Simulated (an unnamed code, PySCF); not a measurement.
Isomers of C2H4S2. All species are isolated molecules in the gas phase. One relaxed conformer stands for each flexible species; it need not be the lowest. Strings in code marks are SMILES.

Quantity: vertical ionisation energy (energy after one electron is removed minus that of the parent at the parent's geometry), in eV. The restricted reference of `C=C(S)S`, `CSC=S` and `S/C=C/S` is unstable towards unrestricted orbitals.

Level 1: PBE-D3(BJ)/def2-TZVP (PySCF)
Level 2: frozen-core MP2/cc-pVTZ // PBE-D3(BJ)/def2-TZVP (unnamed code)
Level 3: PBE/6-31G* // PBE-D3(BJ)/def2-TZVP (PySCF)
Level 4: minus the HOMO energy of PBE-D3(BJ)/def2-TZVP (PySCF)

```tsv
species	level 2	level 3	level 4
`S/C=C/S` (H–S–C–C torsion 180°, C–C–S–H torsion 0°)	8.13	7.60	4.86
`C=C(S)S` (S–C–S–H torsion 0°, S–C–S–H torsion 180°)	8.73	8.11	5.36
`CSC=S` (C–S–C–S torsion 180°)	8.73	8.48	5.26
```

Problem. What does level 1 give for each, and how far do the other levels lie from it on average?

Solution. 
- `S/C=C/S` (H–S–C–C torsion 180°, C–C–S–H torsion 0°): 7.70
- `C=C(S)S` (S–C–S–H torsion 0°, S–C–S–H torsion 180°): 8.23
- `CSC=S` (C–S–C–S torsion 180°): 8.48
Mean absolute difference from level 1, which has limits of its own, over these rows (drawn at random from the members that have all these levels): level 2 0.392 eV, level 3 0.074 eV, level 4 2.97 eV.
